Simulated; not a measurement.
Reactions of `FCN[SiH3]`.

Calculated with an electronic-structure code (gas phase, PBE0-D4/def2-TZVP geometries, no zero-point term in ΔE). CCSD(T)/CBS adds triple-zeta CCSD(T) − MP2 to the extrapolated MP2 energy (def2 sets, frozen cores). This one scheme is used for every species. Functionals use def2-TZVPP. Elements past krypton have def2 core potentials. For As, Ga, Ge, Te outer-core shells are correlated without core-valence functions, which leaves a few kJ/mol of doubt a bond. Scalar relativity is left out up to krypton. Each species was taken in one conformer, which may not be the lowest.

| reaction | ωB97M-V (kJ/mol) |
| --- | --- |
| `FCN[SiH3]` + `[AsH3]` → `[SiH3][AsH2]` + `NCF` | 12 |
| `FCN[SiH3]` + `[SiH3][BH][GaH2]` → `FCN[SiH2][SiH3]` + `[BH2][GaH2]` | -3 |
| `FCN[SiH3]` + `[CH3][Al]([OH])[SiH3]` → `[CH3][Al]([SiH3])[O][SiH3]` + `NCF` | -67 |
| `FCN[SiH3]` + `F[SiH2][SiH3]` → `FC[SiH2][SiH2]F` + `N[SiH3]` | -8 |
| `FCN[SiH3]` + H₂ → `CN[SiH3]` + H–F | -57 |
| `FCN[SiH3]` + `C[NH][GeH3]` → `C[N]([SiH3])[GeH3]` + `NCF` | -15 |
| `FCN[SiH3]` + `C[O][AlH][SH]` → `C[O][AlH][S][SiH3]` + `NCF` | -20 |
| `FCN[SiH3]` + `C[SiH](F)C#N` → `FCN[SiH2]F` + `C[SiH2]C#N` | -17 |
| `FCN[SiH3]` + `[NH2][GaH][OH]` → `[NH2][GaH][O][SiH3]` + `NCF` | -65 |
| `FCN[SiH3]` + H₂Te → `FC[TeH]` + `N[SiH3]` | 13 |

Task: Give the CCSD(T)/CBS values in the same order. (Estimate.)

Result: the program gave: 9, -2, -68, -9, -68, -16, -21, -18, -65, 5 kJ/mol.

Largest T1 diagnostic: 0.015, for `[SiH3][BH][GaH2]`.

Wall-clock times of runs on species here (2 to 14 atoms): PBE0-D4/def2-TZVPP single point (26 runs), 0.05 to 20 s each; wB97M-V/def2-TZVPP single point (26 runs), 0.15 to 39 s each; PBE0-D4/def2-TZVP relaxation (26 runs), 0.15 s to 3.7 min each; PBE0-D4/def2-TZVP vibrational analysis (23 runs), 0.15 s to 9.5 min each. They ran on 2 to 4 threads of various AMD EPYC, Arm Neoverse and Intel Xeon processors (where recorded). Some hosts were shared, and the program was a development build.
